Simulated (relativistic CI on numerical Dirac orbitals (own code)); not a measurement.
# Inner-shell lines of I³⁵⁺

Calculated at this level of theory: Dirac-Coulomb-Breit CI, separate exchange-only KLI orbitals for each configuration, model QED (radiative potential, 1s self-energy scaled to tabulated hydrogen-like ionisation energies), valence Slater integrals scaled by 0.85 (own radial code, finite nucleus).

Configurations in the expansion (outside the closed core 1s2 2s2 3s2 3p6): 2p⁶, 2p⁵3d, 2p⁵4s, 2p⁵4d. Levels of other configurations are missing.

The table holds the strongest lines. The upper levels have an inner-shell vacancy. Auger decay, open to those above the ionisation limit, is not computed, and radiative decays to configurations outside the model are missing too. Absolute energies can be off by a few tenths of a per cent, and at this charge the scaling can make term splittings too narrow, so close lines can change order. LS names give the leading component, which can be well under half, for lower levels too. Brackets number the levels in order of energy.

```json
{"λ (Å)": "2.99429", "Upper": "2p⁵3d ³P°1 [3]", "Lower": "2p⁶ ¹S0 [1]", "A (s⁻¹)": "1.67e+12", "gA (s⁻¹)": "5.01e+12"}
{"λ (Å)": "2.96596", "Upper": "2p⁵3d ¹P°1 [9]", "Lower": "2p⁶ ¹S0 [1]", "A (s⁻¹)": "5.25e+14", "gA (s⁻¹)": "1.57e+15"}
{"λ (Å)": "2.78251", "Upper": "2p⁵3d ³D°1 [11]", "Lower": "2p⁶ ¹S0 [1]", "A (s⁻¹)": "3.40e+14", "gA (s⁻¹)": "1.02e+15"}
{"λ (Å)": "2.43679", "Upper": "2p⁵4s ¹P°1 [15]", "Lower": "2p⁶ ¹S0 [1]", "A (s⁻¹)": "7.35e+12", "gA (s⁻¹)": "2.21e+13"}
{"λ (Å)": "2.37108", "Upper": "2p⁵4d ³P°1 [17]", "Lower": "2p⁶ ¹S0 [1]", "A (s⁻¹)": "6.83e+11", "gA (s⁻¹)": "2.05e+12"}
{"λ (Å)": "2.36501", "Upper": "2p⁵4d ¹P°1 [23]", "Lower": "2p⁶ ¹S0 [1]", "A (s⁻¹)": "1.89e+14", "gA (s⁻¹)": "5.66e+14"}
{"λ (Å)": "2.30112", "Upper": "2p⁵4s ³P°1 [25]", "Lower": "2p⁶ ¹S0 [1]", "A (s⁻¹)": "2.43e+12", "gA (s⁻¹)": "7.30e+12"}
{"λ (Å)": "2.24026", "Upper": "2p⁵4d ³D°1 [27]", "Lower": "2p⁶ ¹S0 [1]", "A (s⁻¹)": "1.07e+14", "gA (s⁻¹)": "3.22e+14"}
```

The calculation behind this took 0.12 s on one thread (processor not recorded).
